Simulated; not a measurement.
Spin states of H4Si2 ([SiH3][SiH]). Each multiplicity (1, 3) was relaxed separately, from its own PBE0/def2-TZVP geometry; that of the singlet:

```xyz
6

Si    -0.5847     0.0712     0.0106
Si     1.6469     0.9014    -0.0731
H     -0.7708    -0.7490     1.2442
H     -1.6347     1.1263    -0.0015
H     -0.8115    -0.8149    -1.1704
H      2.1550    -0.5351    -0.0098
```

Charge 0. Energies are electronic, without zero-point terms. Only these multiplicities were tried. The multiplicity alone is fixed; the spatial state is the one that the search reached.

Task: Which multiplicity is lowest with frozen-core CCSD(T)/def2-TZVP (restricted for the singlet, unrestricted otherwise), and by how much?

Result: Singlet < triplet. The singlet lies lowest; the triplet follows 12.7 kcal/mol above it.

```
state    ΔE (kcal/mol)  <S²> of the reference  point group     bonding  Hessian
-------  -------------  ---------------------  -----------  ----------  -------
singlet            0.0                   0.00           Cs  same bonds  minimum
triplet           12.7                   2.01           Cs  same bonds  minimum
```

- singlet: Distances (Å): Si1–Si2 2.398, Si1–H3 1.489, Si1–H4 1.485, Si1–H5 1.489, Si2–H6 1.520; angles (°): Si2–Si1–H3 109.7, Si2–Si1–H4 113.8, Si2–Si1–H5 109.0, H3–Si1–H4 108.0, H3–Si1–H5 108.2, H4–Si1–H5 108.0, Si1–Si2–H6 89.4.
- triplet: Bond lengths (Å): Si1–Si2 2.331, Si1–H3 1.484, Si1–H4 1.481, Si1–H5 1.484, Si2–H6 1.489; angles (°): Si2–Si1–H3 111.2, Si2–Si1–H4 106.9, Si2–Si1–H5 111.2, H3–Si1–H4 109.4, H3–Si1–H5 108.8, H4–Si1–H5 109.3, Si1–Si2–H6 122.1.

singlet: The log notes that the restricted HF determinant, a minimum among restricted ones, is lowered by spin polarisation, as is common in HF with low-lying triplets, stretched bonds or diradicals.
